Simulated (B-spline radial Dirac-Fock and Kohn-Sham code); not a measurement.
The computed values come from a B-spline atomic structure program: the independent-particle Dirac-Slater model, thresholds from Dirac-Fock. Kinetic energies are from the vacuum level. Open shells are spread statistically over j, without multiplet splitting. Without correlation, outer binding energies are uncertain by a few eV, most for open f shells.

**Question.** A free atom or ion in its tabulated ground configuration is ionised with 6340 eV photons and gives these photoelectron lines. Identify it and assign the lines.

| kinetic energy (eV) | relative cross section |
| --- | --- |
| 4688.0 | 100.0 |
| 4863.8 | 50.5 |
| 4899.7 | 92.4 |
| 6022.2 | 15.9 |
| 6082.6 | 6.8 |
| 6087.8 | 12.5 |
| 6189.7 | 0.71 |
| 6190.5 | 1.0 |

**Answer.** As⁶⁺, [Ar] 3d9. Binding energies are hν less the kinetic energy: 2s 1652.0 eV, 2p1/2 1476.2 eV, 2p3/2 1440.3 eV, 3s 317.8 eV, 3p1/2 257.4 eV, 3p3/2 252.2 eV, 3d3/2 150.3 eV, 3d5/2 149.5 eV.

**Question.** A free atom or ion in its tabulated ground configuration is ionised with 3380 eV photons and gives these photoelectron lines. Identify it and assign the lines.

```
kinetic energy (eV)  relative cross section
              174.2                   100.0
             3053.0                     6.1
             3129.7                     1.4
             3131.8                     2.8
             3346.6                    0.67
             3365.1                    0.12
             3365.3                    0.23
```

**Answer.** Ar, [Ne] 3s2 3p6. Binding energies are hν less the kinetic energy: 1s 3205.8 eV, 2s 327.0 eV, 2p1/2 250.3 eV, 2p3/2 248.2 eV, 3s 33.42 eV, 3p1/2 14.87 eV, 3p3/2 14.69 eV.

**Question.** A free atom or ion in its tabulated ground configuration is ionised with 2800 eV photons and gives these photoelectron lines. Identify it and assign the lines.

| kinetic energy (eV) | relative cross section |
| --- | --- |
| 582.8 | 10.8 |
| 795.2 | 9.9 |
| 1241.9 | 47.8 |
| 1572.8 | 66.6 |
| 1650.7 | 96.4 |
| 2087.8 | 80.2 |
| 2109.2 | 100.0 |
| 2248.2 | 4.1 |
| 2338.7 | 3.9 |
| 2455.0 | 13.7 |
| 2588.3 | 14.8 |
| 2605.6 | 20.7 |
| 2693.3 | 0.89 |
| 2723.4 | 0.74 |
| 2743.3 | 2.1 |
| 2755.8 | 9.4 |
| 2758.4 | 11.5 |

**Answer.** Lr³⁺, [Rn] 5f14. Binding energies are hν less the kinetic energy: 4s 2217.2 eV, 4p1/2 2004.8 eV, 4p3/2 1558.1 eV, 4d3/2 1227.2 eV, 4d5/2 1149.3 eV, 4f5/2 712.2 eV, 4f7/2 690.8 eV, 5s 551.8 eV, 5p1/2 461.3 eV, 5p3/2 345.0 eV, 5d3/2 211.7 eV, 5d5/2 194.4 eV, 6s 106.7 eV, 6p1/2 76.61 eV, 6p3/2 56.70 eV, 5f5/2 44.19 eV, 5f7/2 41.62 eV.

Cost: of two of the runs behind this, the shorter needed 4.5 s of wall time and the longer 22 s, on one thread of Arm Neoverse N1. The hosts were shared with other jobs.
